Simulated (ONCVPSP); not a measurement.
Configuration tests for Co (Z = 27) (ONCV)

ONCVPSP 4.0.1 input, shortened (lines: element, Z, core and valence counts, functional; n l f; lmax; l rc ep ncon nbas qcut; lloc lpopt rc5 dvloc0; l nproj debl; icmod fcfact rcfact), PBEsol, fully relativistic:

```
  Co 27.00    3    5  -116133      upf
    1    0    2.00
    2    0    2.00
    2    1    6.00
    3    0    2.00
    3    1    6.00
    3    2    7.00
    4    0    1.00
    4    1    1.00
    3
    0    1.25    0.00    4    9    8.00
    1    1.35    0.00    3    7   11.20
    2    1.00    0.00    4    8   16.20
    3    1.40    0.06    4    7    8.70
    4    2    1.00    0.00
    0    3    0.90
    1    3    3.90
    2    2    2.40
    3    2    3.50
    3    5.00    1.40
```

Open shells are filled in proportion to 2j + 1.

Energies are relative to the spin-unpolarised reference configuration 3s2 3p6 3d7 4s1 4p1; without spin polarisation the order of configurations can differ from experiment. Not all tests gave a result: 1 of 4 tests not solved or not reliable.

| valence configuration | charge | ΔE all-electron (eV) | error AE − PS (meV) |
| --- | --- | --- | --- |
| 3s2 3p6 3d7 4s2 4p0 | 0 | -4.383 | 0.0 |
| 3s2 3p6 3d7 4s1 4p0 | +1 | 4.663 | +0.2 |
| 3s2 3p6 3d7 4s0 4p0 | +2 | 21.361 | +1.7 |

Levels in the configuration 3s2 3p6 3d7 4s1 4p0:

| level | all-electron (eV) | pseudo (eV) |
| --- | --- | --- |
| 3s j=1/2 | -110.938 | -110.932 |
| 3p j=3/2 | -73.724 | -73.723 |
| 3p j=1/2 | -75.577 | -75.575 |
| 3d j=5/2 | -16.910 | -16.911 |
| 3d j=3/2 | -17.105 | -17.104 |
| 4s j=1/2 | -12.758 | -12.757 |

The ONCVPSP run behind this needed 7.5 s on one thread (processor not recorded).
